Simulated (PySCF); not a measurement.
Here is a job for PySCF.
```python
from pyscf import gto, scf, dft, solvent

mol = gto.Mole()
mol.atom = '''
    B     0.911882    0.474764    0.625510
    H     0.752248    0.897975    1.722250
    H     2.040067    0.274433    0.318112
    Cl    0.087798    1.552986   -0.609117
    C     0.256078   -1.566883   -0.789023
    N     0.119738   -0.951969    0.532564
    C    -1.291461   -0.817589    0.898295
    H    -0.281642   -2.515260   -0.839374
    H    -0.147049   -0.874243   -1.526599
    H     1.308151   -1.731950   -1.008966
    H     0.580473   -1.546368    1.219088
    H    -1.809677   -1.775409    0.826677
    H    -1.748816   -0.098692    0.219844
    H    -1.371595   -0.434458    1.912824
'''
mol.basis = '6-31g'
mol.charge = 0
mol.spin = 0
mol.verbose = 3
mol.build()

mf = dft.RKS(mol)
mf.xc = 'pbe'
mf = mf.PCM()
mf.with_solvent.method = 'IEF-PCM'
mf.with_solvent.eps = 46.826
mf.kernel()
```

Task: What does this run give for the total energy, number of basis functions, HOMO energy, HOMO-LUMO gap, nuclear repulsion energy, Mulliken (on the basis functions themselves) charges in atom order?

Result: 
| Quantity | Value |
|---|---|
| total energy | -620.9955 Eh |
| number of basis functions | 67 |
| HOMO energy | -6.02 eV |
| HOMO-LUMO gap | 7.34 eV |
| nuclear repulsion energy | 236.7883 Eh |
| Mulliken (on the basis functions themselves) charges in atom order | B1 0.01, H2 -0.05, H3 -0.05, Cl4 -0.30, C5 -0.32, N6 -0.59, C7 -0.32, H8 0.20, H9 0.21, H10 0.20, H11 0.40, H12 0.20, H13 0.21, H14 0.20 |

Task: Roughly what does it cost on one core?

Result: around 40 core-seconds (rough).
